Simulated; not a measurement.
C₄H₁₆Si₆, a cluster cut from zinc blende SiC (hydrogen-capped). Charge 0, multiplicity 1. Geometry PBE-D4/def2-SVP.

```xyz
26

Si    0.952   -0.501   -1.929
Si    0.548   -1.990    0.787
Si    1.917    0.817    0.735
Si   -0.546    1.991   -0.787
Si   -0.954    0.502    1.928
Si   -1.916   -0.817   -0.734
C     1.678   -0.822   -0.200
C    -0.742    0.330   -1.693
C    -1.139   -1.132    0.973
C     0.205    1.624    0.921
H     0.798   -1.800   -2.680
H     1.870    0.395   -2.724
H     0.389   -3.303    0.059
H     1.144   -2.274    2.143
H     2.845    1.727   -0.031
H     2.525    0.560    2.093
H     0.357    2.912   -1.570
H    -1.888    2.665   -0.634
H    -0.376    0.246    3.299
H    -2.300    1.162    2.101
H    -2.097   -2.119   -1.475
H    -3.271   -0.171   -0.581
H     2.672   -1.309   -0.320
H    -1.181    0.526   -2.697
H    -1.815   -1.803    1.550
H     0.327    2.587    1.467
```

Q: Estimate the orbital energies around the gap (eV) with PBE-D4/def2-SVP, BLYP-D4/def2-TZVP, B97M-V/def2-TZVP, PBE0-D4/def2-SVP, PBE0-D4/def2-TZVP.

A: 
```tsv
orbital	PBE-D4/def2-SVP	BLYP-D4/def2-TZVP	B97M-V/def2-TZVP	PBE0-D4/def2-SVP	PBE0-D4/def2-TZVP
HOMO−9	-8.55	-8.41	-9.03	-9.92	-9.90
HOMO−8	-8.54	-8.41	-9.03	-9.92	-9.90
HOMO−7	-7.38	-7.28	-7.88	-8.64	-8.62
HOMO−6	-7.38	-7.28	-7.88	-8.63	-8.62
HOMO−5	-7.25	-7.17	-7.73	-8.50	-8.50
HOMO−4	-7.25	-7.17	-7.73	-8.50	-8.50
HOMO−3	-7.25	-7.17	-7.73	-8.50	-8.50
HOMO−2	-6.99	-6.93	-7.52	-8.21	-8.23
HOMO−1	-6.98	-6.93	-7.51	-8.21	-8.22
HOMO	-6.98	-6.93	-7.51	-8.21	-8.22
LUMO	-0.79	-0.86	-1.00	0.00	-0.28
LUMO+1	-0.79	-0.86	-1.00	0.00	-0.28
LUMO+2	-0.79	-0.86	-1.00	0.00	-0.28
LUMO+3	-0.08	-0.17	-0.38	0.74	0.44
LUMO+4	0.63	-0.10	-0.21	1.48	0.57
LUMO+5	0.73	0.50	0.37	1.63	1.22
```

Wall time of the runs with 26 atoms in the input: PBE-D4/def2-SVP single point, 8.5 s; PBE0-D4/def2-SVP single point, 15 s; BLYP-D4/def2-TZVP single point, 23 s; PBE0-D4/def2-TZVP single point, 62 s; B97M-V/def2-TZVP single point, 76 s. They ran on 4 threads of Arm Neoverse V1. Launch command: `dft run in.yaml --threads 4 --pin off --events-out ev --progress --plain --max-ram 6963MiB`. The times give a sense of scale, and aren't a controlled comparison. The hosts were shared, and the program was a development build.
